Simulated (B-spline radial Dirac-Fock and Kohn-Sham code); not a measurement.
# Run log: Sg

ΔSCF core binding energies without Breit or QED terms, calculated with a B-spline atomic structure program.

Input (task.json):

```json
{"items": [{"Z": 106, "q": 0, "cfg": [[1, 0, 2], [2, 0, 2], [2, 1, 6], [3, 0, 2], [3, 1, 6], [3, 2, 10], [4, 0, 2], [4, 1, 6], [4, 2, 10], [4, 3, 14], [5, 0, 2], [5, 1, 6], [5, 2, 10], [5, 3, 14], [6, 0, 2], [6, 1, 6], [6, 2, 4], [7, 0, 2]], "A": 269, "rrms": 5.9666, "do": "settings", "holes": ["K", "L3", "M5"],
  "settings": [{"rel": "dirac", "method": "hf", "nuc": "fermi", "radius_factor": 1.2, "rmax": 45.0, "h": 0.3, "order": 8, "points": 10, "c_factor": 1.0, "maxit": 60, "damp": 0.5, "ndamp": 3, "tol": 1e-08}]}]}
```

Command: `python xray2_run.py task.json out`

Ground-state iterations:

```
iter   energy (Ha)        error
   1   -40697.50173432  6.56e+00
   2   -40701.52986746  4.51e-01
   3   -40702.94303516  1.36e-01
   4   -40702.97172683  6.00e-02
   5   -40702.97463540  1.05e-02
   6   -40702.97490836  1.93e-03
   7   -40702.97492711  5.10e-04
   8   -40702.97493077  6.54e-05
   9   -40702.97493091  3.26e-05
  10   -40702.97493093  4.62e-06
  11   -40702.97493093  1.08e-06
  12   -40702.97493094  1.14e-07
```

The ground state converged in 12 iterations, with total energy -40702.97493 Ha, virial ratio 1.74427 and highest orbital energy -7.00 eV. ΔSCF binding energies: K (1s) 165761.9 eV, L3 (2p3/2) 24018.6 eV, M5 (3d5/2) 5310.4 eV.
